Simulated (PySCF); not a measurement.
HCl3OTi, singlet, at a GFN2-xTB geometry (such geometries of metal compounds can be far from the true shape). Base run: DF-PBE0/aug-cc-pVDZ run with PySCF.

PySCF was given this input:
```python
from pyscf import gto, scf, dft
import numpy

mol = gto.M(
    atom='''
Ti   -0.318983    0.164223    0.016657
Cl    1.286542    1.400771   -0.628028
Cl    0.369420   -0.633381    1.863900
Cl   -0.240474   -1.496128   -1.309787
O    -1.799289    0.926331    0.093956
H    -2.651354    1.365001    0.138450
''',
    basis='aug-cc-pvdz',
    charge=0,
    spin=0,
    verbose=4,
)
print('smallest overlap eigenvalue', numpy.linalg.eigvalsh(mol.intor('int1e_ovlp'))[0])

mf = dft.RKS(mol)
mf.xc = 'pbe0'
mf = mf.density_fit(auxbasis='def2-universal-jkfit')
mf.kernel()
```

The base run was repeated with changes; each row names its change, and settings that it needs were set with it.

```
change                               ΔE vs base (mEh)  basis functions  orbitals kept  dipole (D)  SCF cycles        outcome
-----------------------------------  ----------------  ---------------  -------------  ----------  ----------  -------------
base                                            0.000              172            172        3.44          11      converged
remove_linear_dep_ threshold = 1e-2                 -              172              -           -          50  not converged
cart = on                                           ?                ?              ?           ?          11      converged
remove_linear_dep_ threshold = 1e-4                 -              172              -           -          50  not converged
remove_linear_dep_ threshold = 1e-6             0.000              172            172        3.44          11      converged
remove_linear_dep_ threshold = 1e-3                 -              172              -           -          50  not converged
remove_linear_dep_ threshold = 1e-5             0.000              172            172        3.44          11      converged
remove_linear_dep_ threshold = 1e-8             0.000              172            172        3.44          11      converged
```

**Question.** What belongs in the gaps?

**Answer.** 
- cart = on, ΔE vs base (mEh): -7.384
- cart = on, basis functions: 190
- cart = on, orbitals kept: 190
- cart = on, dipole (D): 3.45
